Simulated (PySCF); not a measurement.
These 4 structures share the formula C9H14Se. Method: PBE0-D3(BJ)/def2-SVP geometry optimisation, gas phase in PySCF. One conformer each; no zero-point energy, no entropy. No frequencies were run at this level. Point groups hold within 0.08 Å.

Problem. Rank from lowest to highest electronic energy at this level (kJ/mol).
A. `[CH3:1][Se:2][CH2:3][C:4]#[C:5][CH2:6][CH:7]1[CH2:8][CH2:9][CH2:10]1` with C1–Se2–C3–C4 -59°, C5–C6–C7–C8 172°, C6–C7–C8–C9 -142°, C7–C8–C9–C10 19°, C8–C9–C10–C7 -19°, C6–C7–C10–C9 142°
B. `[CH3:1][Se:2][C:3]1=[C:4]=[CH:5][CH2:6][CH2:7][CH2:8][CH2:9][CH2:10]1` with C1–Se2–C3–C4 -3°, C4–C5–C6–C7 11°, C5–C6–C7–C8 62°, C6–C7–C8–C9 -115°, C7–C8–C9–C10 79°
C. `[CH3:1][Se:2]/[C:3]1=[CH:4]/[CH2:5][CH2:6]/[CH:7]=[CH:8]\[CH2:9][CH2:10]1` with C1–Se2–C3–C4 1°, C3–C4–C5–C6 74°, C4–C5–C6–C7 -99°, C5–C6–C7–C8 67°, C7–C8–C9–C10 -69°
D. `[CH2:1]=[C:2]([CH3:3])[C@@:4]1([CH3:5])[CH2:6][CH2:7][C@@H:8]1[CH:9]=[Se:10]` with C1–C2–C4–C5 -108°, C7–C8–C9–Se10 135°, C2–C4–C6–C7 135°, C4–C6–C7–C8 -19°, C6–C7–C8–C9 141°, C2–C4–C8–C7 -139°

Solution. C (0.0), B (32.7), D (51.9), A (122.3).

As drawn, the lowest has a C=C bond outside aromatic rings, which the highest lacks; the highest has a four-membered ring and a C≡C bond, which the lowest lacks.

```csv
SMILES,E (Eh),E rel (kJ/mol),dipole (D),point group,"A, B, C (MHz)"
C[Se]/C1=C/CC/C=C\CC1,-2751.66235,0.0,1.05,C1,"1956, 535.1, 449.0"
C[Se]C1=C=CCCCCC1,-2751.64992,32.7,1.33,C1,"1509, 675.7, 549.4"
C=C(C)[C@@]1(C)CC[C@@H]1C=[Se],-2751.64260,51.9,2.26,C1,"1539, 531.1, 452.4"
C[Se]CC#CCC1CCC1,-2751.61576,122.3,1.56,C1,"1904, 356.5, 317.3"
```

Time and hardware: 4 timed runs behind this (PBE0-D3(BJ)/def2-SVP geometry optimisation; inputs of 24 atoms) took 4.1 to 18 min of wall time each, on one thread of Arm Neoverse V2 or Intel Xeon Platinum 8488C (where recorded). Some hosts were shared with other jobs, which can slow a run.
